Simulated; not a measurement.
Values are calculated unless marked as measured or tabulated.
All-electron atom: Rn XXXV in [Kr] 4d10 4f6. Code: a radial shooting solver on a logarithmic mesh with Libxc functionals. Model: scalar-relativistic Kohn-Sham, SCAN, spin-polarised, spherical densities, finite nucleus; open shells are filled with parallel spins first (spin-orbit coupling, left out, can overturn this in heavy ions); meta-GGA in the generalised Kohn-Sham scheme; Fermi nuclear charge, rms radius 5.6915 fm.

X-ray form factor f0, the Fourier transform of the density (f0(0) = 52):

| sin(theta)/lambda (1/angstrom) | f0 (electrons) |
|---|---|
| 0.05 | 51.925 |
| 0.1 | 51.699 |
| 0.15 | 51.327 |
| 0.2 | 50.813 |
| 0.25 | 50.163 |
| 0.3 | 49.386 |
| 0.4 | 47.490 |
| 0.5 | 45.215 |
| 0.6 | 42.664 |
| 0.8 | 37.155 |
| 1 | 31.730 |
| 1.25 | 25.875 |
| 1.5 | 21.447 |
| 2 | 16.254 |

Run time: the run behind this took 0.21 s of wall time on one thread (processor not recorded).
